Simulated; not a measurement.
The scandium ion Sc2+, 19 electrons, occupied as [Ne] 3s2 3p4 3d3 (not the ground configuration). Method: non-relativistic Kohn-Sham, BLYP, spin-unpolarised, spherical densities, point nucleus; computed with a radial shooting solver on a logarithmic mesh with Libxc functionals.

Unscreened Slater integrals over Kohn-Sham orbitals (eV). Empty in this configuration: 4s.

| integral | value |
|---|---|
| F0(3d,3d) | 16.975 |
| F2(3d,3d) | 7.8590 |
| F4(3d,3d) | 4.8905 |
| F0(3d,3p) | 18.879 |
| F2(3d,3p) | 8.8917 |
| G1(3d,3p) | 11.106 |
| G3(3d,3p) | 6.6768 |
| F0(3d,3s) | 19.411 |
| G2(3d,3s) | 8.3720 |
| F0(3d,2p) | 23.812 |
| F2(3d,2p) | 3.8840 |
| G1(3d,2p) | 2.6260 |
| G3(3d,2p) | 1.4842 |
| F0(3d,4s) | 9.9271 |
| G2(3d,4s) | 1.5974 |
| F0(3p,3p) | 21.442 |
| F2(3p,3p) | 10.774 |
| F0(3p,3s) | 22.141 |
| G1(3p,3s) | 14.723 |
| F0(3p,2p) | 29.176 |
| F2(3p,2p) | 5.5639 |
| G0(3p,2p) | 2.1920 |
| G2(3p,2p) | 2.2621 |
| F0(3p,4s) | 10.277 |
| G1(3p,4s) | 0.79599 |
| F0(3s,3s) | 22.917 |
| F0(3s,2p) | 30.493 |
| G1(3s,2p) | 2.4559 |
| F0(3s,4s) | 10.354 |
| G0(3s,4s) | 0.56030 |
| F0(2p,2p) | 80.852 |
| F2(2p,2p) | 37.881 |
| F0(2p,4s) | 11.227 |
| G1(2p,4s) | 0.29743 |
| F0(4s,4s) | 8.1178 |

Derived for the open shells (J is the average intra-shell exchange parameter used in DFT+U). 3p: J = F2/5 = 2.155 eV; in LS coupling 1D lies 6 F2/25 = 2.586 eV above 3P. 3d: Racah B = F2/49 - 5 F4/441 = 0.1049 eV, C = 35 F4/441 = 0.3881 eV, C/B = 3.70, F4/F2 = 0.622, J = (F2 + F4)/14 = 0.9107 eV.

Timing: the calculation behind this took 0.09 s on one thread (processor not recorded).
